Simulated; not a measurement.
Reactions of CH₉NSSi₂, SMILES `NC([SiH3])S[SiH3]`.

Program: an electronic-structure code. Geometries: PBE0-D4/def2-TZVP. ΔE: electronic, gas phase. CCSD(T)/CBS is the MP2 limit (def2-TZVPP, def2-QZVPP) plus CCSD(T) − MP2 in def2-TZVPP, frozen cores. This one scheme is used for every species. Functionals use def2-TZVPP. B3LYP here is the variant with VWN-RPA as its local correlation; programs differ in this. Elements past krypton have def2 core potentials. For In, Se outer-core shells are correlated without core-valence functions, which leaves a few kJ/mol of doubt a bond. Scalar relativity is left out up to krypton. One conformer a species, not always the lowest. Close contacts that the SMILES don't draw, and that count in the energies: Al···F 1.96 Å in `F[CH](F)[AlH2]`; Al···F 1.99 Å in `F[CH](F)[AlH][SiH3]`.

```tsv
reaction	PBE0-D4 (kJ/mol)	B3LYP-D4 (kJ/mol)	r2SCAN-D4 (kJ/mol)
`NC([SiH3])S[SiH3]` + `F[CH](F)[AlH2]` → `F[CH](F)[AlH][SiH3]` + `NC([SiH3])S`	47	56	54
`NC([SiH3])S[SiH3]` + `B[Si](O)(O)F` → `B[Si](O)(F)[SiH3]` + `NC(O)S[SiH3]`	158	170	166
`NC([SiH3])S[SiH3]` + `N[SiH2]O[SiH3]` → `N[SiH2]O[SiH2][SiH3]` + `NCS[SiH3]`	-9	0	-3
`NC([SiH3])S[SiH3]` + `NBO` → `OBN[SiH3]` + `NC([SiH3])S`	24	18	22
`NC([SiH3])S[SiH3]` + `[OH][In]([SH])[O][SiH3]` → `[SiH3][O][In]([SH])[O][SiH3]` + `NC([SiH3])S`	-28	-39	-32
`NC([SiH3])S[SiH3]` + `NBS` → `[SiH3]NBS` + `NC([SiH3])S`	26	20	25
`NC([SiH3])S[SiH3]` + H₂Se → `NC([SiH3])[SeH]` + `[SiH3]S`	11	11	12
```

Q: Give the CCSD(T)/CBS values in the same order. (Estimate.)

A: Computed: 53, 177, 2, 13, -43, 15, 7 kJ/mol.

Largest T1 diagnostic: 0.016, for `[OH][In]([SH])[O][SiH3]`.

Wall-clock times of runs on species here (3 to 14 atoms): PBE0-D4/def2-TZVPP single point (19 runs), 0.56 to 9.5 s each on 2 to 4 threads, plus one NVIDIA H100 GPU for 3 of the runs; PBE0-D4/def2-TZVP vibrational analysis (11 runs), 4.5 s to 2.9 min each on 2 to 4 threads. They ran on various AMD EPYC, Arm Neoverse and Intel Xeon processors (where recorded). Some hosts and some GPUs were shared, and the program was a development build.
